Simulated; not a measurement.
Reactions of CH6BClGe (`B[CH2][GeH2][Cl]`).

Gas-phase electronic energies from the program, PBE0-D4/def2-TZVP geometries. CCSD(T)/CBS adds triple-zeta CCSD(T) − MP2 to the extrapolated MP2 energy (def2 sets, frozen cores). This one scheme is used for every species. DFT in def2-TZVPP. For Ge outer-core shells are correlated without core-valence functions, which leaves a few kJ/mol of doubt a bond. Scalar relativity is left out up to krypton. One conformer a species, not always the lowest.

| reaction | CCSD(T)/CBS(def2) (kJ/mol) |
| --- | --- |
| `B[CH2][GeH2][Cl]` + H₂S → `[SH][GeH2][Cl]` + `BC` | -36 |
| `B[CH2][GeH2][Cl]` → `BC` + `[Cl][GeH]` | 124 |
| `B[CH2][GeH2][Cl]` + H₂ → `B[CH2][GeH3]` + HCl | ? |
| `B[CH2][GeH2][Cl]` + SiH₄ → `[SiH3][CH2][GeH2][Cl]` + BH₃ | 22 |
| `B[CH2][GeH2][Cl]` → `BCCl` + `[GeH2]` | 322 |
| `B[CH2][GeH2][Cl]` + CH₃OH → `C[O][GeH2][Cl]` + `BC` | -15 |
| `B[CH2][GeH2][Cl]` + CH₃SH → `S[CH2][GeH2][Cl]` + `BC` | ? |

Question: Fill in the missing values. (An estimate is asked.)

Answer: the program gave: `B[CH2][GeH2][Cl]` + H₂ → `B[CH2][GeH3]` + HCl: +54.9 kJ/mol; `B[CH2][GeH2][Cl]` + CH₃SH → `S[CH2][GeH2][Cl]` + `BC`: +15.9 kJ/mol.

Largest T1 diagnostic: 0.013, for `[Cl][GeH]`.

Wall-clock times of runs on species here (2 to 11 atoms): PBE0-D4/def2-TZVPP single point (17 runs), 0.05 to 4.2 s each; PBE0-D4/def2-TZVP vibrational analysis (16 runs), 0.15 s to 11 min each. They ran on 2 to 4 threads of various AMD EPYC, Arm Neoverse and Intel Xeon processors (where recorded). Some hosts were shared with other jobs. The program was a development build.
